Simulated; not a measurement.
Reaction (formal exchange of groups at a Ge–N bond): `[NH2][Ge]([NH2])([F])[F]` + CH₄ → `[CH3][Ge]([NH2])([F])[F]` + NH₃

Isolated molecules relaxed with PBE0-D4/def2-TZVP; ΔE leaves out vibrations. CCSD(T)/CBS adds triple-zeta CCSD(T) − MP2 to the extrapolated MP2 energy (def2 sets, frozen cores). This one scheme is used for every species. For Ge outer-core shells are correlated without core-valence functions, which leaves a few kJ/mol of doubt a bond. Scalar relativity is left out up to krypton. Each species was taken in one conformer, which may not be the lowest.

| species | CCSD(T)/CBS(def2) energy (Eh) |
| --- | --- |
| `[NH2][Ge]([NH2])([F])[F]` | -2387.63808 |
| CH₄ | -40.46206 |
| `[CH3][Ge]([NH2])([F])[F]` | -2371.58148 |
| NH₃ | -56.50880 |

Work out ΔE.

ΔE = (-2371.58148) + (-56.50880) − (-2387.63808) − (-40.46206) = 0.00986 Eh = +25.9 kJ/mol.

Largest T1 diagnostic among the species: 0.011.

Leaving LDA and LC-ωPBE aside and taking each functional with its dispersion term where it has one, the values, not all of them listed here, spread over 8.7 kJ/mol, from PBE-D4 to BHLYP-D4. From BLYP to BHLYP (50 % exact exchange), in def2-TZVPP and without D4, ΔE moves by +5.7 kJ/mol. At CCSD(T), def2-SVP lies +13.2 kJ/mol from the extrapolated value and def2-TZVPP +3.0 kJ/mol.

Wall times of runs on species here (4 to 10 atoms): PBE-D4/def2-TZVPP single point (4 runs), 0.3 to 2.7 s each; LC-wPBE/def2-TZVPP single point (2 runs), 0.75 to 2.8 s each; PBE0-D4/def2-TZVP relaxation (4 runs), 0.85 to 27 s each; CCSD(T)/def2-TZVPP single point (4 runs), 0.55 s to 5 min each. They ran on 2 to 4 threads of AMD EPYC 7R13 or Arm Neoverse V1 (where recorded). Some hosts were shared, and the program was a development build.
